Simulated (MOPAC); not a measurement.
MOPAC input (PM7):

```
PM7 FORCE THERMO(298,298) PRECISE LET GEO-OK AUX(PRECISION=9) THREADS=1
ClLi

Li    0.00000000 1    0.00000000 1   -1.71713544 1
Cl    0.00000000 1    0.00000000 1    0.30508949 1
```

Output:

```
 *******************************************************************************
 **                                                                           **
 **                              MOPAC v23.2.5                                **
 **                                                                           **
 *******************************************************************************
 ** MOPAC's Digital Object Identifier: https://doi.org/10.5281/zenodo.6511958 **
 **                                                                           **
 ** Please cite the open-source release paper for use of this MOPAC version:  **
 ** J. E. Moussa and J. J. P. Stewart (2026)                                  **
 ** MOPAC: An open-source semiempirical molecular orbital program             **
 ** J. Open Source Softw., 11(119), 8025, https://doi.org/10.21105/joss.08025 **
 *******************************************************************************

                              PM7 CALCULATION RESULTS

 *******************************************************************************
 *  PM7        - The PM7 Hamiltonian to be used
 *  GEO-OK     - OVERRIDE INTERATOMIC DISTANCE AND OTHER SAFETY CHECKS
 *  LET        - OVERRIDE SOME SAFETY CHECKS
 *  PRECISE    - TIGHTER CRITERIA TO BE USED
 *  FORCE      - FORCE CALCULATION SPECIFIED
 *  AUX        - OUTPUT AUXILIARY INFORMATION
 *  THERMO     - THERMODYNAMIC QUANTITIES TO BE CALCULATED
 *******************************************************************************
PM7 FORCE THERMO(298,298) PRECISE LET GEO-OK AUX(PRECISION=9) THREADS=1
 ClLi

   ATOM   CHEMICAL          X               Y               Z
  NUMBER   SYMBOL      (ANGSTROMS)     (ANGSTROMS)     (ANGSTROMS)

     1      Li          0.00000000  *   0.00000000  *  -1.71713544  *
     2      Cl          0.00000000  *   0.00000000  *   0.30508949  *

          CARTESIAN COORDINATES

    NO.       ATOM           X           Y           Z

     1        Li          0.0000      0.0000     -1.7171
     2        Cl          0.0000      0.0000      0.3051

 General Reference for PM7:
 "Optimization of Parameters for Semiempirical Methods VI: More Modifications to the
 NDDO Approximations and Re-optimization of Parameters", J. J. P. Stewart, J. Mol. Mod., 1:32, 19 (2013)
 https://link.springer.com/article/10.1007/s00894-012-1667-x

           Empirical Formula: Li Cl  =     2 atoms

      MOLECULAR POINT GROUP   :   C*v

      RHF CALCULATION, NO. OF DOUBLY OCCUPIED LEVELS = 4

          HEAT OF FORMATION =     -44.949343 KCALS/MOLE

          CARTESIAN COORDINATE DERIVATIVES

   NUMBER  ATOM         X            Y            Z

     1      Li     -0.003891     0.000000     0.000000
     2      Cl      0.003891     0.000000     0.000000

 DIPOLE           X         Y         Z       TOTAL
 POINT-CHG.    -8.466     0.000     0.000     8.466
 HYBRID         0.023     0.000    -0.000     0.023
 SUM           -8.443     0.000     0.000     8.443

          GRADIENT NORM =   0.00550

          MOLECULAR WEIGHT =   42.39

          ROTATIONAL CONSTANTS IN CM(-1)

          A =    0.00000000   B =    0.71026312   C =    0.71026312

           PRINCIPAL MOMENTS OF INERTIA IN UNITS OF 10**(-40)*GRAM-CM**2

          A =        0.0000   B =       39.4118   C =       39.4118

          ORIENTATION OF MOLECULE IN FORCE CALCULATION

    NO.       ATOM         X         Y         Z

     1         Li      -1.6912    0.0000    0.0000
     2         Cl       0.3311    0.0000   -0.0000

    FIRST DERIVATIVES WILL BE USED IN THE CALCULATION OF SECOND DERIVATIVES

    FOR POINT-GROUP C*v  THERE ARE  84 UNIQUE SYMMETRY FUNCTIONS.

(To convert to Hartree/Bohr^2, multiply by (10^(-21) x N x a0^2)/(4.184 x 627.51) =  0.0642)

           FORCE MATRIX IN MILLIDYNES/ANGSTROM

                 Li  1      Cl  2
 ------------------------------
    Li    1   1.094307
    Cl    2   1.094317   1.094326

          HEAT OF FORMATION =     -44.949343 KCALS/MOLE

          ZERO POINT ENERGY       0.809 KCAL/MOL

           NORMAL COORDINATE ANALYSIS (Total motion = 1 Angstrom)

   Root No.       1

                 1 Sig

                 565.7

           1    0.8363
           2    0.0000
           3   -0.0000
           4   -0.1637
           5    0.0000
           6    0.0000

           MASS-WEIGHTED COORDINATE ANALYSIS (NORMAL COORDINATES)

   Root No.       1

                 1 Sig

                 565.7

           1    0.9145
           2    0.0000
           3   -0.0000
           4   -0.4046
           5    0.0000
           6    0.0000

          DESCRIPTION OF VIBRATIONS

 VIBRATION          1    1Sig        ATOM PAIR     ENERGY CONTRIBUTION    RADIAL
 FREQUENCY           565.70         Li1 -- Cl2        +100.0% (100.0%)    100.0%
 TRANSITION DIPOLE   2.6815
 TRAVEL (Ang.)       0.1433
 REDUCED MASS        5.8039
 EFFECTIVE MASS     10.0989
 FORCE CONSTANT      1.0943

      SYMMETRY NUMBER FOR POINT-GROUP C*v =  1

          SYSTEM IS A GROUND STATE

 ClLi

          MOLECULE IS LINEAR

          THERE ARE  1 GENUINE VIBRATIONS IN THIS SYSTEM
          THIS THERMODYNAMICS CALCULATION IS LIMITED TO
          MOLECULES WHICH HAVE NO INTERNAL ROTATIONS

                    CALCULATED THERMODYNAMIC PROPERTIES
                                          *
   TEMP. (K)   PARTITION FUNCTION   H.O.F.    ENTHALPY  HEAT CAPACITY ENTROPY
                                   KCAL/MOL   CAL/MOLE    CAL/K/MOL  CAL/K/MOL

 298.00  VIB.     0.1070D+01                   112.6938     1.1048     0.5120
         ROT.     0.2916D+03                   592.1869     1.9872    13.2654
         INT.     0.3119D+03                   704.8807     3.0920    13.7774
         TRA.     0.2668D+27                  1480.4672     4.9680    37.1577
         TOT.                      -44.949    2185.3479     8.0601    50.9351

   *: NOTE: HEATS OF FORMATION ARE RELATIVE TO THE
            ELEMENTS IN THEIR STANDARD STATE AT 298K
              (=  Standard Enthalpy of Formation).

            Hvib:  Zero-point energy is not included.
                   frequencies of less than zero cm-1 are not included.
            Hrot = (3/2)RT
            Htra = (3/2)RT + pV = (5/2)RT

            Heat capacity is Cp, not Cv

          For more information, see: HTTP://OpenMOPAC.net/Manual/thermochemistry.html

           FORCE CONSTANT IN CARTESIAN COORDINATES (Millidynes/A)

    ATOM   CHEMICAL       X               Y               Z
   NUMBER   SYMBOL  FORCE CONSTANT  FORCE CONSTANT  FORCE CONSTANT

      1      Li        1.094317        0.000026        0.000026
      2      Cl        1.094317        0.000026        0.000026

 **********************
 *                    *
 * JOB ENDED NORMALLY *
 *                    *
 **********************

 == MOPAC DONE ==
```
